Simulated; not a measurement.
The numbers below are computed, except where a source is named.
Problem. These are the eigenvalues of the occupied orbitals of an atom or ion with whole-number occupations (eV). Level of theory: scalar-relativistic Kohn-Sham, LDA (Slater exchange, Perdew-Wang correlation), spin-polarised, spherical densities, finite nucleus; Fermi nuclear charge, rms radius of each element as measured or else 0.836 A^(1/3) + 0.57 fm (a radial shooting solver on a logarithmic mesh with Libxc functionals).

orbital  eigenvalue
1s up     -180257.5
1s down   -180257.0
2s up     -40939.62
2s down   -40927.71
2p up     -32969.17
2p down   -32957.73
3s up     -14969.24
3s down   -14952.73
3p up     -12776.62
3p down   -12761.41
3d up     -11441.73
3d down   -11423.31
4s up     -7499.743
4s down   -7494.499

Which element is it, and in what charge state? The configuration may be excited. Open shells, if any, are filled with parallel spins first.

Solution. Z = 108, hassium, charge +80: Hs80+ in [Ar] 3d8 4s2. The list shows which subshells hold electrons but not how many an open one holds; the 1s level, -6624.3 hartree, gives Z - s = 115.1 by -(Z - s)^2/2, which with screening and relativity narrows Z to a few neighbours, and the depths of the outer levels then fix element, charge and occupations together.

The calculation behind this took 0.17 s of wall time on one thread (processor not recorded).
